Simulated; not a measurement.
Consider the ligand exchange at the Si–N bond: `CO[Si]N` + HBr → `CO[Si]Br` + NH₃.

Computed with an electronic-structure code on PBE0-D4/def2-TZVP structures; ΔE is electronic, products minus reactants. CCSD(T)/CBS adds triple-zeta CCSD(T) − MP2 to the extrapolated MP2 energy (def2 sets, frozen cores). This one scheme is used for every species. DFT in def2-TZVPP. For Br outer-core shells are correlated without core-valence functions, which leaves a few kJ/mol of doubt a bond. Scalar relativity is left out up to krypton. Each species was taken in one conformer, which may not be the lowest.

| level | ΔE (kJ/mol) | difference from CCSD(T)/CBS |
| --- | --- | --- |
| PBE0-D4 | -45.1 | -3.6 |
| r2SCAN0-D4 | -41.6 | -0.1 |
| r2SCAN | -42.0 | -0.5 |
| r2SCANh | -41.7 | -0.2 |
| r2SCAN0 | -41.3 | 0.2 |
| CCSD(T)/def2-SVP | -30.2 | 11.3 |
| MP2/def2-TZVPP | -40.0 | 1.5 |
| SCS-MP2/def2-TZVPP | -36.6 | 4.9 |
| CCSD/def2-TZVPP | -34.4 | 7.1 |
| HF/CBS(def2) | -34.7 | 6.8 |
| CCSD(T)/CBS | -41.5 | 0 |

Largest T1 diagnostic among the species: 0.013.

At CCSD(T), def2-SVP lies +11.3 kJ/mol from the extrapolated value and def2-TZVPP +5.3 kJ/mol. From PBE to PBE0 (25 % exact exchange), in def2-TZVPP and without D4, ΔE moves by +3.0 kJ/mol.

CCSD(T)/CBS has its own doubt, a few kJ/mol and more with outer-core shells, so smaller differences from it don't rank the levels.

Wall-clock times of runs on species here (2 to 9 atoms): CCSD(T)/def2-SVP single point (4 runs), 0.45 to 6 s each; PBE0-D4/def2-TZVP vibrational analysis (4 runs), 3.5 s to 2.3 min each. They ran on 2 to 4 threads of AMD EPYC 7R13 or Arm Neoverse V2 (where recorded). Some hosts were shared, so the times are rough. The program was a development build.
